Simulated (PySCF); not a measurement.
# Computed properties of Ge(H)2(Cl)(Et) (C₂H₇ClGe), SMILES [CH2]([GeH2][Cl])C

Ge(H)2(Cl)(Et) (C2H7ClGe), SMILES [Cl][GeH2][CH2]C. Coordinates come from a PBE0-D3(BJ)/def2-SVP optimisation. The values are those of a single conformer. All values are computed for the isolated molecule unless a solvent is named; none is compared with measurement here.

**Structure.** All 27 harmonic modes at PBE0-D3(BJ)/def2-SVP (PySCF) are real, so it is a minimum. With heavy atoms numbered as in [GeH2:1]([Cl:2])[CH2:3][CH3:4], the shortest bond between them is C3–C4 at 1.523 Å and the longest Ge1–Cl2 at 2.176 Å.

**Vibrations.** The strongest infrared lines (harmonic, unscaled, degenerate partners summed) lie at 784 cm⁻¹ (132 km/mol, H 93 %), 2167 cm⁻¹ (131 km/mol, H 98 %), 2159 cm⁻¹ (98 km/mol, H 99 %). The softest mode is at 71 cm⁻¹ and the zero-point energy is 52.0 kcal/mol.

**Electronic structure.** B3LYP/def2-TZVP (PySCF) places the frontier levels at -8.04 and -0.18 eV, a gap of 7.86 eV, and gives a dipole moment of 2.49 D and a mean polarisability of 66.9 bohr³. PBE/def2-TZVP (PySCF) at the same geometry gives -6.98 and -0.84 eV, so its gap is 1.72 eV narrower. An orbital gap is neither the optical nor the fundamental gap.

**Excitations.** TDA-B3LYP/def2-SVPD (PySCF) has S1 at 6.56 eV (189 nm, f = 0.016, weak); the most intense of the 10 singlets computed lies at 7.84 eV (f = 0.06). T1 (TDA) is at 6.17 eV, 0.39 eV under S1. TDA-PBE/def2-SVPD (PySCF) puts S1 at 6.14 eV. No vertical singlet excitation falls in the visible range (under 3.1 eV).

**NMR.** GIAO shifts at B3LYP/pcSseg-1 (PySCF) (non-relativistic, atoms alike by connectivity averaged): ¹³C from 12.1 to 18.1 ppm against TMS; ¹H from 1.3 to 5.5 ppm against TMS. Without spin–orbit terms, shifts of atoms bonded to Cl or Br come out too high.
